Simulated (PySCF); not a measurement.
Compound: WCpEt(CO)3, C₁₀H₁₀O₃W (singlet state).
Bonds: W1–C2, W1–C3, W1–C4, W1–C5, W1–C6, W1–C12, W1–C19, W1–C21, W1–C23, C2–C3, C2–C6, C3–C4, C4–C5, C5–C6, C12–C13, C19–O20, C21–O22, C23–O24. Hydrogens: H7 on C2; H8 on C3; H9 on C4; H10 on C5; H11 on C6; H14, H15 on C12; H16, H17, H18 on C13.

Definitions: NICS(0) = −σiso at the ring centroid; NICS(1) = −σiso and NICS(1)zz = −σzz at ±1 Å along the ring normal z. Level: GIAO KT2/pcSseg-1 (def2-TZVP on W) (PySCF, non-relativistic apart from core potentials, gas phase) on the PBE0-D3(BJ)/def2-SVP geometry, one conformer. Atoms past krypton carry core potentials. Spin–orbit coupling is left out although an atom past zinc is present.

Ring bond lengths (Å): C2–C3 1.420, C3–C4 1.425, C4–C5 1.429, C5–C6 1.425, C6–C2 1.420.

**Question.** Give the NICS values of each ring in ppm.

**Answer.** 
```csv
ring,type,NICS(0),"NICS(1), two faces","NICS(1)zz, two faces",rms pucker (Å),"centre to ring atoms, mean (Å)"
C2–C3–C4–C5–C6,5-membered carbocycle,-24.2,-43.6 / -12.1,-47.1 / -31.4,0.00,1.21
```

**Question.** What can be read from them?

**Answer.** 
- C2–C3–C4–C5–C6: mean NICS(1)zz -39.2 ppm, shielded. C2, C3, C4, C5, C6 have four or more neighbours; no verdict on aromaticity is drawn. The two faces differ by 15.7 ppm, so no symmetry operation interchanges them.

**Question.** Give the inner angles of the rings.

**Answer.** 
- C2–C3–C4–C5–C6: C2 108.7°, C3 107.7°, C4 107.9°, C5 108.0°, C6 107.7°; sum 540.0° against 540° for a flat convex ring.

**Question.** How shielded are the nuclei of the rings and their hydrogens (means over atoms taken as equivalent)?

**Answer.** 
```json
{"atoms": "C2 (×5)", "environment": "carbon bonded to 2 C, W and H", "σ isotropic (ppm)": "94.1", "principal values of the symmetric part, first atom (ppm)": "33.6, 37.2, 160.7"}
{"atoms": "H7 (×5)", "environment": "hydrogen on carbon", "σ isotropic (ppm)": "26.19", "principal values of the symmetric part, first atom (ppm)": "22.8, 24.7, 32.9"}
```

**Question.** How do the values depend on the level or the medium?

**Answer.** 
```json
{"level": "KT2/pcSseg-1 (def2-TZVP on W), gas", "NICS(0), C2–C3–C4–C5–C6": "-24.2", "mean NICS(1)zz, C2–C3–C4–C5–C6": "-39.2"}
{"level": "PBE0/pcSseg-1 (def2-TZVP on W), gas", "NICS(0), C2–C3–C4–C5–C6": "-24.3", "mean NICS(1)zz, C2–C3–C4–C5–C6": "-40.0"}
```

The geometry is the same throughout.

Wall times with 24 atoms in the input: KT2/pcSseg-1 W:def2-TZVP NMR shielding, 63 s; PBE0/pcSseg-1 W:def2-TZVP NMR shielding, 65 s. They ran on 2 threads of Intel Xeon 6975P-C. The times give a sense of scale, and aren't a controlled comparison. The hosts were shared with other jobs, which can slow a run.
